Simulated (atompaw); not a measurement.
# Pseudopotential generation for iodine (I): PAW (atompaw), LDA (PW92), scalar-relativistic.

The input file (atompaw 4.2.0.5):

```
I 53
LDA-PW scalarrelativistic loggrid 1500 logderivrange -3 5 201
5 5 4 0 0 0
5 1 5
0 0 0
c
c
c
c
v
c
c
c
v
c
c
1
1.90 1.90 1.80 1.60
y
-0.85
n
y
1.1
n
bloechl sinc
bessel
PWSCFOUT
UPFDX 0.0125d0 UPFXMIN -7.d0 UPFZMESH 53.d0
END
```

Command:

```bash
atompaw < I.input > I.log
```

Output (summary file):

```
[... start of the log left out ...]
   5  1      5.0000000E+00 -5.3204283E-01

 Total energy
   Total                    :   -14221.22407279489016
   Valence                  :     -367.10583442561324

 PAW parameters:
       lmax =            1
         rc =    1.9033862894936897
        irc =         1072
   rc_shape =    1.9033862894936897
    rc_vloc =    1.8061973402785454
    rc_core =    1.6123069185728598
   Vloc: truncated form - Vps(r)=A.sin(qr)/r for r<rc
   Projector type: Bloechl + Gram-Schmidt ortho.
   Sinc^2 compensation charge shape zeroed at rc

 Number of basis functions     4
 No.   n  nodes  l      Energy         Cp coeff         Occ
  1    5    4    0   -0.1297401E+01 -0.1110314E+02  0.2000000E+01
  2  999    5    0   -0.8500000E+00  0.8782033E+01  0.0000000E+00
  3    5    3    1   -0.5320428E+00 -0.1366041E+02  0.5000000E+01
  4  999    4    1    0.1100000E+01  0.1839282E+02  0.0000000E+00

 Eigenvalues of overlap operator (in the basis of projectors):
    1       -3.28290072E-02
    2       -1.16186718E-02
    3        2.11379017E+00
    4        6.52526997E+00

The overlap operator has at least one negative eigenvalue!
It might be not positive definite...
Program is stopping.
This probably means that your projectors are too similar
or that your PAW basis is incomplete.
Advice: try to change your input parameters (f.i. : reference energies).
```

The run stopped because the overlap operator built from these waves and projectors is not positive definite.

The run took about 4.9 s on one core of a shared server CPU.
